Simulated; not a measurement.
`CBC([SiH3])Cl` + HI → `[SiH3]C(Cl)I` + `BC`  (substitution at a C–B bond)

Program: an electronic-structure code. Geometries: PBE0-D4/def2-TZVP. ΔE: electronic, gas phase. CCSD(T)/CBS is the MP2 limit (def2-TZVPP, def2-QZVPP) plus CCSD(T) − MP2 in def2-TZVPP, frozen cores. This one scheme is used for every species. def2 core potentials past Kr. For I outer-core shells are correlated without core-valence functions, which leaves a few kJ/mol of doubt a bond. Each species was taken in one conformer, which may not be the lowest.

`CBC([SiH3])Cl`:

```xyz
13

C    -1.878   -0.131   -0.193
B    -0.596   -0.851    0.321
C     0.601   -0.044    0.871
Si    1.564    0.659   -0.614
Cl    1.798   -0.968    1.836
H    -2.724   -0.476    0.417
H    -2.123   -0.450   -1.213
H    -1.857    0.960   -0.159
H    -0.509   -2.043    0.245
H     0.296    0.824    1.464
H     2.731    1.414   -0.100
H     0.680    1.565   -1.395
H     2.017   -0.456   -1.480
```

HI:

Z-matrix (Å, degrees):
```
I
H 1 1.610
```

`[SiH3]C(Cl)I`:

```xyz
8

Si    0.416   -0.860   -0.272
C    -0.402    0.813    0.055
Cl    0.824    2.083    0.152
I    -1.576    0.671    1.850
H     1.303   -1.171    0.871
H    -0.649   -1.883   -0.414
H     1.199   -0.759   -1.530
H    -1.115    1.106   -0.712
```

`BC`:

Cartesian coordinates in Å:
```
B 0.870 -0.112 -0.064
C -0.672 0.015 0.012
H 1.492 -0.613 0.830
H 1.480 0.347 -0.988
H -1.169 -0.729 0.636
H -0.822 0.984 0.523
H -1.179 0.107 -0.950
```

```csv
species,CCSD(T)/def2-TZVPP energy (Eh)
`CBC([SiH3])Cl`,-854.43815
HI,-297.73743
`[SiH3]C(Cl)I`,-1086.34801
`BC`,-65.79756
```

Task: Work out ΔE.

Result: ΔE = (-1086.34801) + (-65.79756) − (-854.43815) − (-297.73743) = 0.03001 Eh = +0.82 eV. CCSD(T)/CBS gives +0.74 eV.

Largest T1 diagnostic among the species: 0.011.

From PBE to PBE0 (25 % exact exchange), in def2-TZVPP and without D4, ΔE moves by +0.04 eV.

Wall-clock times of runs on species here (2 to 13 atoms): PBE0-D4/def2-TZVPP single point (4 runs), 0.35 to 3.7 s each on 2 to 4 threads; PBE0-D4/def2-TZVP relaxation (4 runs), 2 to 42 s each on 2 to 4 threads; MP2/def2-QZVPP single point (2 runs), 16 to 31 s each on 4 threads; CCSD(T)/def2-TZVPP single point (4 runs), 0.8 s to 3.7 min each on 2 to 4 threads. They ran on Arm Neoverse V1 or Arm Neoverse V2 (where recorded). Some hosts were shared with other jobs. The program was a development build.
